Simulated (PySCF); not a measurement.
Compound: Cu(CO)(OH), CHCuO2 (singlet state).
Cartesian coordinates in Å at the PBE0-D3(BJ)/def2-SVP level; atoms count from 1:
```
atom  x, y, z in Å
Cu1   -0.0603    0.1539   -0.1547
C2    -0.0781    0.1980    1.6319
O3    -0.0759    0.1887    2.7646
O4    -0.0550    0.1331   -1.9161
H5     0.2693   -0.6737   -2.3258
```

The closed-shell ground state was solved at several levels (PySCF, density fitting, gas phase, non-relativistic).

| level | basis functions | total energy (Eh) | HOMO (eV) | LUMO (eV) | gap (eV) | dipole (D) |
| --- | --- | --- | --- | --- | --- | --- |
| B3LYP/pcSseg-1 (pcSseg-2 on Cu) | 129 | -1829.7881 | -6.66 | -2.35 | 4.31 | 2.98 |
| wB97X-D/def2-SVPD | 108 | -1829.3221 | -9.06 | -0.61 | 8.45 | 3.76 |
| PBE/pcJ-1 (pcSseg-1 on Cu) | 136 | -1829.1140 | -5.49 | -2.89 | 2.60 | 2.38 |
| PBE0/pcSseg-1 (pcSseg-2 on Cu) | 129 | -1829.2753 | -6.89 | -2.11 | 4.78 | 3.14 |

(1) Estimate the row for PBE/pcSseg-1 (pcSseg-2 on Cu), a basis of 129 functions; the other rows only guide the guess.

(2) Over all these levels, which gives the widest orbital gap and which the narrowest?

(3) In the pcSseg-1 (pcSseg-2 on Cu) basis, how does the gap go with the fixed share of exact exchange?

(4) How far do the dipole and the HOMO energy spread over the levels?

Results:

(1) Total energy -1829.3121 Eh, HOMO -5.63 eV, LUMO -2.96 eV, gap 2.67 eV, dipole 2.33 D.

(2) wB97X-D/def2-SVPD (range-separated hybrid) has the widest, 8.45 eV, and PBE/pcJ-1 (pcSseg-1 on Cu) (GGA) the narrowest, 2.60 eV. Functional and basis both differ between the two, so the spread mixes both effects.

(3) PBE (0 %) 2.67 eV; B3LYP (20 %) 4.31 eV; PBE0 (25 %) 4.78 eV. Each rise in the share widens the gap here.

(4) The dipole runs from 2.33 to 3.76 D (mean 2.92 D) and the HOMO from -9.06 to -5.49 eV.

wB97X-D is run here without its empirical dispersion term; that term would change no orbital, density or response property at a fixed geometry.

Wall-clock times with 5 atoms in the input: B3LYP/pcSseg-1 Cu:pcSseg-2 NMR shielding, 14 s; PBE0/pcSseg-1 Cu:pcSseg-2 NMR shielding, 20 s; PBE/pcJ-1 Cu:pcSseg-1 indirect spin-spin coupling, 23 s; PBE/pcSseg-1 Cu:pcSseg-2 NMR shielding, 26 s; TDDFT wB97X-D/def2-SVPD, 49 s. They ran on one thread (processor not recorded). Each time covers all that its run computed.
